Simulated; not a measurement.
A CCSD(T) single point on C$_{2}$H$_{7}$FOSi (`FCCO[SiH3]`).

```yaml
crystal:
  periodic: [false, false, false]
  atoms:
    - {symbol: F, position_ang: [-0.681462, 2.243774, 0.701327]}
    - {symbol: C, position_ang: [-0.675925, 1.059627, 1.409280]}
    - {symbol: C, position_ang: [-0.545207, -0.111696, 0.479408]}
    - {symbol: O, position_ang: [0.748289, -0.148646, -0.070302]}
    - {symbol: Si, position_ang: [1.100119, -0.869413, -1.505654]}
    - {symbol: H, position_ang: [0.165708, 1.086405, 2.107334]}
    - {symbol: H, position_ang: [-1.615669, 0.991044, 1.967090]}
    - {symbol: H, position_ang: [-1.310465, -0.029723, -0.304905]}
    - {symbol: H, position_ang: [-0.744368, -1.029369, 1.049914]}
    - {symbol: H, position_ang: [2.514336, -0.547128, -1.799135]}
    - {symbol: H, position_ang: [0.918525, -2.346101, -1.423935]}
    - {symbol: H, position_ang: [0.203118, -0.353975, -2.576321]}
basis:
  gaussian: {orbitals: def2-TZVPP}
correlation: {method: ccsd_t}
output: {orbitals: {seedname: orbitals}}
```

```sh
$ dft run in.yaml --threads 4 --pin off --events-out ev --progress --plain --max-ram 10444MiB
```

The program prints (abridged):

```
Functional definition: HF
1568 factors; integrals over basis functions are off by at most 9.4e-4 eV
mean field evaluation 1: about -14777.1966 eV, gradient 3.8e1 eV
mean field evaluation 2: about -14777.4838 eV, gradient 3.9e1 eV
mean field evaluation 4: about -14780.8909 eV, gradient 4.6e0 eV
mean field evaluation 8: about -14780.9557 eV, gradient 2.6e-1 eV
mean field -14780.95586091 eV, -543.1901089966 hartree, gradient 2.1e-6 eV, S^2 0.000000; 0 other end points of the search recorded, 0 dependent functions left out
9 core orbitals not correlated: weight in the atoms' cores, before any rotation towards them, 1.000 or more for the frozen orbitals, at most 0.000 for the correlated occupied ones
reference -14780.95586091 eV, -543.1901089966 hartree; 16, 16 occupied and 239, 239 virtual orbitals, 1568 factors
second order -25.90892901 eV of doubles, -0.00000000 eV of singles
cycle   1  -26.34222218 eV  change   -4.3e-1 eV  update   1.1e-1
cycle   2  -26.97020231 eV  change   -6.3e-1 eV  update   3.1e-2
cycle   3  -27.11159216 eV  change   -1.4e-1 eV  update   1.5e-2
cycle   4  -27.09804431 eV  change    1.4e-2 eV  update   2.9e-3
cycle   5  -27.09735454 eV  change    6.9e-4 eV  update   1.2e-3
cycle   6  -27.09810406 eV  change   -7.5e-4 eV  update   3.5e-4
cycle   7  -27.09791938 eV  change    1.8e-4 eV  update   1.3e-4
cycle   8  -27.09784412 eV  change    7.5e-5 eV  update   4.4e-5
cycle   9  -27.09785604 eV  change   -1.2e-5 eV  update   1.7e-5
perturbative correction -0.91912329 eV, -0.0337771581 hartree
Total energy: -14808.97284025 eV, -544.2197139967 hartree
```

Run time 4.4 min (4 threads of an Arm Neoverse V1 on a shared host); peak host memory 6.7 GiB.

Correlation energy per correlated electron: -0.876 eV. T1 diagnostic: 0.0110.
